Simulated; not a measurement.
All-electron atom: Bk3+ in [Rn] 5f8. All-electron calculation, scalar-relativistic Kohn-Sham, BLYP, spin-polarised, spherical densities, finite nucleus; open shells are filled with parallel spins first (spin-orbit coupling, left out, can overturn this in heavy ions); Fermi nuclear charge, rms radius 5.82 fm (estimated from 0.836 A^(1/3) + 0.57 fm). Program: a radial shooting solver on a logarithmic mesh with Libxc functionals.

Local quantities along the radius. ELF = 1/(1 + alpha^2) is the electron localisation function; alpha = (tau - tau_W)/tau_unif compares the Pauli kinetic energy density with that of the uniform gas (summed over spins); s = |grad rho|/(2 (3 pi^2)^(1/3) rho^(4/3)) is the reduced gradient; 4 pi r^2 rho is in e/bohr; -r V(r) is the screened charge that the Kohn-Sham potential of spin up presents (atomic units). tau is taken from the large components.

r (bohr),ELF,alpha,s,4 pi r^2 rho,-r V(r)
0.001128,1.000,0.02163,0.8940,33.88,96.25
0.001541,0.999,0.02651,0.7912,48.62,95.95
0.002106,0.999,0.03430,0.7216,67.63,95.54
0.002876,0.998,0.04762,0.6816,90.22,94.99
0.00393,0.995,0.07238,0.6696,113.8,94.25
0.005369,0.985,0.1233,0.6846,133.4,93.28
0.007334,0.946,0.2399,0.7221,142.6,92.01
0.01002,0.786,0.5218,0.7558,137.9,90.37
0.01369,0.462,1.078,0.6950,126.6,88.26
0.0187,0.339,1.396,0.4575,128.1,85.58
0.02555,0.536,0.9306,0.2862,156.7,82.26
0.03462,0.735,0.6001,0.3329,189.7,78.29
0.0473,0.659,0.7195,0.4562,184.5,73.34
0.06462,0.368,1.311,0.3989,155.0,67.47
0.08828,0.508,0.9832,0.1999,171.1,60.78
0.1206,0.701,0.6534,0.3315,184.5,53.32
0.1648,0.389,1.254,0.4283,131.2,45.28
0.2251,0.481,1.038,0.1547,127.9,37.08
0.3075,0.712,0.6367,0.3436,129.1,29.16
0.4201,0.377,1.286,0.5440,66.92,22.15
0.574,0.488,1.025,0.2701,47.13,16.29
0.7841,0.606,0.8061,0.4313,37.47,11.43
1.071,0.433,1.143,0.5098,20.95,7.826
1.452,0.548,0.9077,0.5893,12.13,5.600
1.983,0.499,1.002,1.069,4.811,4.326
2.71,0.142,2.456,2.423,0.9118,3.717
3.702,0.005,13.70,7.195,0.06801,3.511
5.057,0.000,195.6,30.92,0.001530,3.203

On this mesh the ELF has minima near r = 0.019, 0.065, 0.19, 0.49, 1.1 bohr, which separate the shells, and maxima near 0.041 (0.74), 0.12 (0.70), 0.31 (0.71), 0.67 (0.63), 1.7 (0.57).

Timing: the calculation behind this took 0.48 s of wall time on one thread (processor not recorded).
